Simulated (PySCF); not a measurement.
A database entry of computed molecular properties. Lists by class give the value and the number of equivalent atoms.

```json
{
 "formula": "CH4O4Si",
 "smiles": "O=CO[SiH](O)O",
 "charge": 0,
 "multiplicity": 1,
 "geometry_level": "GFN2-xTB",
 "atoms_angstrom": [
  ["O", 1.965, 0.886, -0.301],
  ["C", 1.757, -0.289, -0.182],
  ["O", 0.586, -0.858, -0.14],
  ["Si", -0.879, -0.021, -0.27],
  ["O", -0.745, 1.388, 0.507],
  ["O", -2.006, -0.943, 0.398],
  ["H", 2.567, -1.033, -0.085],
  ["H", -1.211, 0.04, -1.674],
  ["H", 0.057, 1.898, 0.381],
  ["H", -2.082, -1.065, 1.342]
 ],
 "electronic_structure_code": "PySCF",
 "results": {
  "GFN2-xTB geometry": {
   "point_group": "C1",
   "rotational_constants_GHz": [6.11, 2.187, 1.731]
  },
  "PBE0/pcSseg-1 ground state and GIAO shieldings, non-relativistic": {
   "dipole_D": 1.55,
   "homo_eV": -8.61,
   "lumo_eV": -0.28,
   "shift_vs_computed_TMS_C_by_class_ppm": [
    [166.7, 1]
   ],
   "shift_vs_computed_TMS_H_by_class_ppm": [
    [8.07, 1],
    [4.59, 1],
    [3.21, 2]
   ],
   "shielding_other_nuclei_by_class_ppm": [
    ["O", -108.2, 1],
    ["O", 89.9, 1],
    ["O", 277.4, 2],
    ["Si", 404.0, 1]
   ],
   "charges_hirshfeld_e_by_atom": [-0.25, 0.19, -0.19, 0.52, -0.31, -0.3, 0.06, -0.07, 0.16, 0.19]
  }
 }
}
```

In atomic units the dipole is 0.61 e·bohr (1 au = 2.5417 D). A dipole of 1.55 D is allowed in C1, and pure rotational transitions are dipole-allowed. With B = h/(8π²I), that is 505.379 GHz u Å² over I, the principal moments of inertia are 82.7, 231.1 and 292.0 u Å² (most abundant isotopes). The rotational constants make it an asymmetric top with κ = (2B − A − C)/(A − C) = -0.79, nearer the prolate limit (−1).

Isolated species at its GFN2-xTB geometry (one conformer only). NMR classes are plain means over equivalent atoms (diastereotopic ones count apart unless rotation or inversion swaps them), as if these changed places fast; in this geometry the members of some classes differ.

For the NMR shielding job (PBE0/pcSseg-1), the run took 11 s of wall time on one thread of an Arm Neoverse V1, no GPU, on a shared host.

The values belong to the conformer `[O:1]=[CH:2][O:3][SiH:4]([OH:5])[OH:6]`: O1–C2–O3–Si4 1°, C2–O3–Si4–O5 -38°, H–O5–Si4–O3 44°, H–O6–Si4–O3 73°.
